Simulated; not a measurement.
Results of a calculation; reference values are marked as such.
Q: Coulomb parameter of the 5f shell of the californium ion Cf2+ in the model configuration [Rn] 5f9 7s1, as a second difference U = [E(n + 0.25) + E(n - 0.25) - 2 E(n)] / (0.25)^2 with all orbitals relaxed. "Bare": the charge of the atom changes with n. "Screened": the 7s shell takes up the change at fixed total charge, which measures U(5f,5f) + U(7s,7s) - 2 U(5f,7s). Code: a radial shooting solver on a logarithmic mesh with Libxc functionals. Model: Dirac Kohn-Sham, LDA (Slater exchange, Perdew-Wang correlation), spin-unpolarised, spherical densities, point nucleus; open shells are shared between the two j in proportion to 2j + 1. Estimate both.

A: U(bare) = 14.337 eV, U(screened by 7s) = 4.254 eV.

Timing: 5 timed runs behind this needed 0.17 to 0.2 s of wall time each (median 0.18 s), on one thread (processor not recorded).
